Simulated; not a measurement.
Reactions of AlH$_{6}$NSSi, SMILES `[NH2][AlH][SiH2]S`.

Computed with an electronic-structure code on PBE0-D4/def2-TZVP structures; ΔE is electronic, products minus reactants. CCSD(T)/CBS is the MP2 limit (def2-TZVPP, def2-QZVPP) plus CCSD(T) − MP2 in def2-TZVPP, frozen cores. This one scheme is used for every species. Functionals use def2-TZVPP. For Br, Ga, Se outer-core shells are correlated without core-valence functions, which leaves a few kJ/mol of doubt a bond. Scalar relativity is left out up to krypton. Each species was taken in one conformer, which may not be the lowest.

```csv
reaction,MP2/CBS(def2) (kJ/mol),CCSD/CBS(def2) (kJ/mol),ωB97M-V (kJ/mol),PBE0-D4 (kJ/mol)
`[NH2][AlH][SiH2]S` + `C[O][Ga]([OH])[Br]` → `[NH2][AlH][SiH2]O` + `C[O][Ga]([SH])[Br]`,-52,-54,-53,-51
`[NH2][AlH][SiH2]S` + `[CH3][GaH2]` → `[NH2][AlH][SiH3]` + `[CH3][GaH][SH]`,-57,-58,-54,-55
`[NH2][AlH][SiH2]S` + `CNC` → `CN(C)[SiH2]S` + `[NH2][AlH2]`,-68,-56,-63,-43
`[NH2][AlH][SiH2]S` + SiH₄ → `[NH2][AlH][SiH3]` + `[SiH3]S`,1,-1,0,0
`[NH2][AlH][SiH2]S` + H₂Se → `S[SiH2][SeH]` + `[NH2][AlH2]`,-71,-60,-62,-51
```

**Question.** Give the CCSD(T)/CBS values in the same order. (An estimate is asked.)

**Answer.** The calculation gave: -52, -58, -57, 0, -59 kJ/mol.

Largest T1 diagnostic: 0.013, for `[NH2][AlH][SiH3]`.

Wall-clock times of runs on species here: PBE0-D4/def2-TZVP vibrational analysis (13 runs), 4.5 s to 9.2 min each. They ran on 2 threads of various AMD EPYC, Arm Neoverse and Intel Xeon processors (where recorded), plus one NVIDIA H100 GPU for 2 of the runs. Some shared hosts and GPUs; development build.
